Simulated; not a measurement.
`FCC(F)Cl` and `FC[CH](Cl)[GeH3]` differ in one atom or group.

PBE0-D4/def2-TZVP geometries, multiplicity 1. Each molecule was computed in one conformer, which needn't be the lowest.

Scalar relativity is left out up to krypton.

| property | `FCC(F)Cl` |
| --- | --- |
| HOMO–LUMO gap (PBE0/def2-TZVPP) / eV | 9.45 |
| HOMO energy (PBE0/def2-TZVPP) / eV | -9.11 |
| HOMO energy (PBE/def2-TZVPP) / eV | -7.59 |
| LUMO energy (ωB97M-V/def2-TZVPP) / eV | 2.45 |
| LUMO energy (B3LYP/def2-TZVPP) / eV | 0.03 |
| size of the dipole moment (B3LYP/def2-TZVPP) / D | 1.49 |

(1) What does the change do to each property? (An estimate is asked.)

## Answers

(1) The program gave:
| property | `FC[CH](Cl)[GeH3]` | shift |
| --- | --- | --- |
| HOMO–LUMO gap (PBE0/def2-TZVPP) / eV | 8.30 | -1.15 |
| HOMO energy (PBE0/def2-TZVPP) / eV | -8.13 | 0.98 |
| HOMO energy (PBE/def2-TZVPP) / eV | -6.81 | 0.78 |
| LUMO energy (ωB97M-V/def2-TZVPP) / eV | 1.96 | -0.49 |
| LUMO energy (B3LYP/def2-TZVPP) / eV | -0.09 | -0.12 |
| size of the dipole moment (B3LYP/def2-TZVPP) / D | 2.51 | 1.02 |

With PBE0 the HOMO rises by 0.98 eV and the LUMO falls by 0.18 eV, so the gap narrows by about 1.16 eV. PBE moves the HOMO by 0.78 eV and ωB97M-V by 1.09 eV. Dipoles are sizes alone; their direction can turn.

B3LYP here is the variant with VWN-RPA as its local correlation; programs differ in this.

Positive LUMOs are unbound, so they and the gaps depend on the basis.

Wall-clock times of runs on species here (8 to 11 atoms): PBE0-D4/def2-TZVPP single point (2 runs), 3.5 to 6.5 s each; PBE0-D4/def2-TZVP vibrational analysis, 2.2 min. They ran on 2 threads of AMD EPYC 7R13 (where recorded). Some hosts were shared with other jobs. The program was a development build.
